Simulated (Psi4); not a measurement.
H₂Al₂Cl₄, singlet, geometry from GFN2-xTB (such geometries of metal compounds can be far from the true shape). Base run: PBE/STO-3G run with Psi4.

Geometry (Å):
```xyz
8

Al     1.3327     0.0110     0.0004
Al    -1.3327    -0.0110    -0.0004
H     -0.0098     1.1873     0.0005
Cl     2.1307     0.0168     1.8435
Cl     2.1317     0.0182    -1.8422
H      0.0098    -1.1873    -0.0005
Cl    -2.1317    -0.0182     1.8422
Cl    -2.1307    -0.0168    -1.8435
```
Charge 0, spin multiplicity 1.
All else is at Psi4's defaults (density fitting).

Each row names what was changed in the base input (with any setting that the change needs).

```csv
change,basis functions,E (Eh)
base,56,-2300.17372
basis = cc-pVDZ-DK; relativity = none (with scf_type pk),118,-2324.57877
basis = cc-pVDZ-DK; relativity = spin-free X2C (with scf_type pk),118,-2332.66612
```

Absolute energies of different levels of theory aren't comparable as measures of quality.

Basis sets contracted for a relativistic Hamiltonian are a mismatch without it, so the rows without relativity aren't non-relativistic limits. No row has spin-orbit coupling; sets with core potentials leave out the core electrons.
